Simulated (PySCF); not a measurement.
Species: C₆H₁₁GeNSi.
SMILES with atom numbers: `[GeH3:1][CH2:2][SiH2:3][c:4]1[cH:5][cH:6][n:7][cH:8][cH:9]1`

Cartesian coordinates in Å at the PBE0-D3(BJ)/def2-SVP level; atoms count from 1:
```
atom  x, y, z in Å
Ge1    2.0145   -0.6146    0.5558
C2     1.8402   -0.1856   -1.3505
Si3    0.2168   -0.7317   -2.1215
C4    -1.2384   -0.0439   -1.1396
C5    -1.7672    1.2272   -1.3986
C6    -2.8048    1.7123   -0.6027
N7    -3.3363    1.0308    0.4085
C8    -2.8424   -0.1782    0.6604
C9    -1.8072   -0.7557   -0.0751
H10    1.0847    0.2826    1.3901
H11    3.4705   -0.4029    1.0126
H12    1.6274   -2.0881    0.7942
H13    1.9616    0.9037   -1.4698
H14    2.6726   -0.6664   -1.8910
H15    0.1331   -2.2248   -2.1023
H16    0.1133   -0.2466   -3.5332
H17   -1.3837    1.8430   -2.2173
H18   -3.2275    2.7053   -0.7971
H19   -3.2946   -0.7262    1.4957
H20   -1.4550   -1.7578    0.1863
```

Probes without a nucleus sit at each ring's centroid and 1 Å off its mean plane on both sides; NICS is minus the shielding there, NICSzz its component along the normal. Level: GIAO KT3/pcSseg-1 (PySCF, non-relativistic, gas phase) on the PBE0-D3(BJ)/def2-SVP geometry, one conformer. Spin–orbit coupling is left out although an atom past zinc is present.

Ring bond lengths (Å): C4–C5 1.401, C5–C6 1.395, C6–N7 1.330, N7–C8 1.330, C8–C9 1.395, C9–C4 1.401.

Give the NICS values of each ring in ppm.

```csv
ring,type,NICS(0),"NICS(1), two faces","NICS(1)zz, two faces",rms pucker (Å),"centre to ring atoms, mean (Å)"
C4–C5–C6–N7–C8–C9,6-membered ring with N; formal bonds all aromatic,-6.8,-10.6 / -10.7,-26.9 / -27.5,0.00,1.37
```

What can be read from them?

- C4–C5–C6–N7–C8–C9: mean NICS(1)zz -27.2 ppm, shielded, aromatic by this magnetic criterion (flat ring, no four-coordinate atom).

What does the geometric index give? Use HOMA with the parameters of Krygowski (1993).

- C4–C5–C6–N7–C8–C9: HOMA 0.98; the largest term is that of C9–C4, α(R − Ropt)² = 0.04. The geometric and the magnetic index point the same way.

What is the mean of the two in-plane components of NICS at the first NICS(1) probe listed for ring C4–C5–C6–N7–C8–C9, 1 Å off the ring?

The isotropic value is a third of the trace: (3 × -10.6 − (-26.9))/2 = -2.4 ppm.

List the ring angles.

- C4–C5–C6–N7–C8–C9: C4 116.6°, C5 119.4°, C6 123.6°, N7 117.5°, C8 123.5°, C9 119.4°; sum 720.0° against 720° for a flat convex ring.

What are the shieldings of the ring atoms and their hydrogens in the same run (means over atoms taken as equivalent)?

| atoms | environment | σ isotropic (ppm) | principal values of the symmetric part, first atom (ppm) |
| --- | --- | --- | --- |
| C4 | substituted aromatic carbon | 49.5 | -38.2, -3.4, 190.0 |
| C5 (×2) | aromatic CH carbon | 58.8 | -48.3, 61.3, 165.0 |
| C6 (×2) | aromatic CH next to a ring nitrogen | 40.2 | -60.2, 41.0, 139.3 |
| N7 | pyridine-type nitrogen | -71.5 | -357.6, -146.5, 289.4 |
| H17 (×2) | aromatic hydrogen | 24.28 | 21.1, 22.5, 29.3 |
| H18 (×2) | aromatic hydrogen | 22.86 | 19.0, 22.6, 26.9 |

How do the values depend on the level or the medium?

```tsv
level	NICS(0), C4–C5–C6–N7–C8–C9	mean NICS(1)zz, C4–C5–C6–N7–C8–C9
KT3/pcSseg-1, gas	-6.8	-27.2
PBE0/pcSseg-1, gas	-6.8	-28.4
PBE0/pcSseg-1, IEF-PCM acetonitrile	-6.5	-28.3
PBE0/pcSseg-1, IEF-PCM tetrahydrofuran	-6.5	-28.3
```

The geometry is the same throughout; the continuum's cavity takes Bondi-type radii × 1.2.

Wall times with 20 atoms in the input: PBE0/pcSseg-1 NMR shielding (3 runs), 51 to 65 s each; KT3/pcSseg-1 NMR shielding, 61 s. They ran on one thread of Arm Neoverse V2. Each time covers all that its run computed. The hosts were shared with other jobs.
